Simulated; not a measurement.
Reactions of C6H14Si, SMILES `CC(C)[Si]C(C)C`.

Gas-phase electronic energies from the program, PBE0-D4/def2-TZVP geometries. CBS: MP2 limit from def2 TZ/QZ plus the TZ coupled-cluster correction, frozen cores. This one scheme is used for every species. def2 core potentials past Kr. For I, In, Zr outer-core shells are correlated without core-valence functions, which leaves a few kJ/mol of doubt a bond. Each species was taken in one conformer, which may not be the lowest.

Question: Order these by ΔE at CCSD(T)/CBS, lowest first. (Best estimate.)
A. `CC(C)[Si]C(C)C` + `FBS` → `CC(C)[Si]F` + `CC(C)BS`
B. `CC(C)[Si]C(C)C` + `C[CH2][In]([NH2])[Cl]` → `CC(C)[Si]N` + `C[CH2][In]([Cl])[CH](C)C`
C. `CC(C)[Si]C(C)C` + `BC` → `BCC(C)C` + `CC(C)[SiH]`
D. `CC(C)[Si]C(C)C` + `[NH2][Zr]([F])([F])[F]` → `CC(C)[NH][Zr]([F])([F])[F]` + `CC(C)[SiH]`
E. `CC(C)[Si]C(C)C` + `OI` → `CC(C)[Si]O` + `CC(C)I`

Answer: E (-275.3 kJ/mol), B (-94.7 kJ/mol), A (-58.6 kJ/mol), C (+29.0 kJ/mol), D (+37.4 kJ/mol).

Largest T1 diagnostic: 0.017, for `[NH2][Zr]([F])([F])[F]`.

Wall times of runs on species here: PBE0-D4/def2-TZVP vibrational analysis (11 runs), 5 s to 4.3 min each. They ran on 2 to 4 threads of Arm Neoverse V1 or Arm Neoverse V2 (where recorded). Some shared hosts; development build.
